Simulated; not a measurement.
Consider the redistribution: `O[B](Cl)[GaH2]` + `FC[SiH3]` → `OB(Cl)C[SiH3]` + `[F][GaH2]`.

Calculated with an electronic-structure code (gas phase, PBE0-D4/def2-TZVP geometries, no zero-point term in ΔE). CBS: MP2 limit from def2 TZ/QZ plus the TZ coupled-cluster correction, frozen cores. DFT in def2-TZVPP. B3LYP here is the variant with VWN-RPA as its local correlation; programs differ in this. HSE06 is defined as in plane-wave codes. For Ga outer-core shells are correlated without core-valence functions, which leaves a few kJ/mol of doubt a bond. Scalar relativity is left out up to krypton. One conformer a species, not always the lowest.

| level | ΔE (kcal/mol) | difference from CCSD(T)/CBS |
| --- | --- | --- |
| LDA (SPW92) | -56.7 | 2.6 |
| PBE-D4 | -55.9 | 3.4 |
| revPBE-D4 | -56.1 | 3.2 |
| r2SCAN-D4 | -60.0 | -0.7 |
| B97M-V | -61.3 | -2.0 |
| PBE0-D4 | -57.7 | 1.6 |
| B3LYP-D4 | -57.6 | 1.7 |
| r2SCANh-D4 | -60.2 | -0.9 |
| r2SCAN0-D4 | -60.6 | -1.3 |
| HSE06-D4 | -57.6 | 1.7 |
| BHLYP-D4 | -59.4 | -0.1 |
| CAM-B3LYP-D4 | -58.8 | 0.5 |
| ωB97X-V | -58.6 | 0.7 |
| ωB97M-V | -59.3 | 0.0 |
| B2PLYP | -59.5 | -0.2 |
| PBE-QIDH | -60.9 | -1.6 |
| PBE | -55.2 | 4.1 |
| revPBE | -54.2 | 5.1 |
| r2SCAN | -59.7 | -0.4 |
| PBE0 | -57.0 | 2.3 |
| B3LYP | -56.6 | 2.7 |
| r2SCANh | -60.0 | -0.7 |
| r2SCAN0 | -60.4 | -1.1 |
| HSE06 | -57.0 | 2.3 |
| BHLYP | -58.9 | 0.4 |
| CAM-B3LYP | -58.1 | 1.2 |
| LC-ωPBE | -59.1 | 0.2 |
| RPA@PBE/def2-TZVPP | -56.8 | 2.5 |
| HF/def2-SVP | -60.7 | -1.4 |
| CCSD/def2-SVP | -62.1 | -2.8 |
| CCSD(T)/def2-SVP | -62.0 | -2.7 |
| HF/def2-TZVPP | -59.6 | -0.3 |
| MP2/def2-TZVPP | -63.9 | -4.6 |
| SCS-MP2/def2-TZVPP | -61.9 | -2.6 |
| CCSD(T)/def2-TZVPP | -59.8 | -0.5 |
| HF/def2-QZVPP | -60.2 | -0.9 |
| MP2/def2-QZVPP | -63.8 | -4.5 |
| SCS-MP2/def2-QZVPP | -61.9 | -2.6 |
| HF/CBS(def2) | -60.3 | -1.0 |
| MP2/CBS(def2) | -63.3 | -4.0 |
| CCSD(T)/CBS | -59.3 | 0 |

Largest T1 diagnostic among the species: 0.014.

Leaving LDA and LC-ωPBE aside and taking each functional with its dispersion term where it has one, the values spread over 5.4 kcal/mol, from B97M-V to PBE-D4. LDA lies −1.6 kcal/mol from PBE without D4. The D4 term adds −1.1 kcal/mol with B3LYP and −0.6 kcal/mol with PBE0; it sums over pairs of atoms, weighted by their polarisabilities, and B3LYP, whose exchange is more repulsive, gets the larger term. From BLYP to BHLYP (50 % exact exchange), in def2-TZVPP and without D4, ΔE moves by −4.1 kcal/mol.

CCSD(T)/CBS has its own doubt, a few kJ/mol and more with outer-core shells, so smaller differences from it don't rank the levels.

Wall times of runs on species here (4 to 11 atoms): revPBE-D4/def2-TZVPP single point (4 runs), 1 to 2 s each on 2 to 4 threads; CCSD(T)/def2-SVP single point (4 runs), 1.2 to 4.3 s each on 2 to 4 threads; BHLYP-D4/def2-TZVPP single point (4 runs), 1.8 to 3.3 s each on 2 to 4 threads; wB97X-V/def2-TZVPP single point (4 runs), 3.3 to 8.5 s each on 2 to 4 threads; CCSD(T)/def2-QZVPP single point, 7 s on one NVIDIA H100 GPU, with 2 threads; PBE0-D4/def2-TZVP vibrational analysis (4 runs), 27 s to 2.5 min each on 2 to 4 threads. They ran on Arm Neoverse V1 or Arm Neoverse V2 (where recorded). Some hosts and some GPUs were shared, and the program was a development build.
